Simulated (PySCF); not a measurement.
Spectrum to structure. Method used: TDDFT PBE0/def2-SVPD, vertical, gas phase, core orbitals frozen in the response (PySCF). Geometries: GFN2-xTB, one conformer each.

```json
{"state": "S1", "λ (nm)": "220.8", "f": "0.0015"}
{"state": "S2", "λ (nm)": "212.1", "f": "0.103"}
{"state": "S3", "λ (nm)": "205.7", "f": "0.0081"}
{"state": "S4", "λ (nm)": "199.6", "f": "0.0068"}
{"state": "S5", "λ (nm)": "197.8", "f": "0.0009"}
{"state": "S6", "λ (nm)": "191.2", "f": "0.0038"}
{"state": "S7", "λ (nm)": "184.8", "f": "0.0016"}
{"state": "S8", "λ (nm)": "182.2", "f": "0.043"}
```

Task: Which structure fits?
A. `C=CCC(=C=O)C(F)(F)F`
B. `CCC#CC(=O)C(F)(F)F`
C. `C#C[C@@H](C(C)=O)C(F)(F)F`
D. `CC(=O)C#CCC(F)(F)F`
E. `FC([P@@](C#C)(O)=O)=C(F)F`

Result: E. Its S1, at 5.62 eV, is the highest among the candidates; the nearest of the others has S1 at 4.41 eV. S1 is HOMO→LUMO+1 (93%). Löwdin shares by element: HOMO carbon 52% or more, fluorine 13% or more, oxygen 12% or more (atoms not listed hold the other 22%); LUMO carbon 49% or more, phosphorus 14% (atoms not listed hold the other 37%). At the same level the other candidates give, for their lowest levels:
- `CCC#CC(=O)C(F)(F)F`: 314 nm (f 0.000); 279 nm (f 0.000); 228 nm (f 0.193); 181 nm (f 0.000); 169 nm (f 0.000); T1 3.34 eV; HOMO -8.66, LUMO -2.56 eV
- `CC(=O)C#CCC(F)(F)F`: 309 nm (f 0.000); 243 nm (f 0.000); 211 nm (f 0.132); 179 nm (f 0.001); 178 nm (f 0.025); T1 3.42 eV; HOMO -7.99, LUMO -1.85 eV
- `C#C[C@@H](C(C)=O)C(F)(F)F`: 281 nm (f 0.003); 205 nm (f 0.001); 193 nm (f 0.027); 187 nm (f 0.001); 176 nm (f 0.009); T1 3.79 eV; HOMO -7.91, LUMO -1.35 eV
- `C=CCC(=C=O)C(F)(F)F`: 336 nm (f 0.001); 234 nm (f 0.027); 195 nm (f 0.094); 183 nm (f 0.031); 171 nm (f 0.227); T1 3.30 eV; HOMO -7.56, LUMO -1.84 eV

The values belong to the conformer `[CH:1]#[C:2][P@@:3](=[O:4])([OH:5])[C:6]([F:7])=[C:8]([F:9])[F:10]`: C2–P3–C6–F7 19°, H–O5–P3–C2 -135°.
Triplets come from the Tamm–Dancoff approximation.

Cost: 5 timed runs behind this (TDDFT PBE0/def2-SVPD; inputs of 12 to 15 atoms) needed 42 s to 1.7 min of wall time each (median 59 s), on one thread of various Arm Neoverse and Intel Xeon processors (where recorded). Some hosts were shared with other jobs, which can slow a run.
